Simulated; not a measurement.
C3H4BCl. Charge 0, multiplicity 1. The bonds changed during the relaxation, so this is another structure than the one it started from.

```xyz
9

B     1.023    0.261    0.972
C    -0.007    0.087   -0.213
Cl    0.043   -0.889    2.135
C    -0.509   -0.634   -1.285
C    -1.201    0.412   -0.837
H     1.031    1.387    1.395
H     2.094   -0.217    0.706
H    -0.407   -1.458   -1.973
H    -2.068    1.051   -0.898
```

(1) List the harmonic frequencies (cm⁻¹, unscaled) at PBE0-D4/def2-TZVP. (Best estimate.)

(2) Is this a minimum?

(3) Give the ideal-gas thermochemistry at 298.15 K and 1 bar (rigid rotor, harmonic oscillator; point group Cs, symmetry number 1).

(4) Rotational constants (cm⁻¹)?

Results:

(1) The calculation gave: 56, 125, 274, 443, 593, 688, 807, 844, 882, 941, 995, 1005, 1039, 1196, 1217, 1454, 1711, 2517, 2577, 3270, 3305.

(2) Yes, all 21 modes are real.

(3) Zero-point energy 155.1 kJ/mol; H(298) − E = 172.7 kJ/mol; entropy 323.4 J/(mol·K), of which translation 164.5, rotation 109.5, vibration 49.4; G(298) − E = 76.3 kJ/mol. Modes under 100 cm⁻¹ are hindered rotations or soft bends, so the harmonic entropy is rough.

(4) 0.3347, 0.08056, 0.07532.

Wall times of runs on this molecule (9 atoms): PBE0-D4/def2-TZVP relaxation, 36 s; PBE0-D4/def2-TZVP vibrational analysis, 3.4 min. They ran on 2 threads of Arm Neoverse V1. The hosts were shared, and the program was a development build.
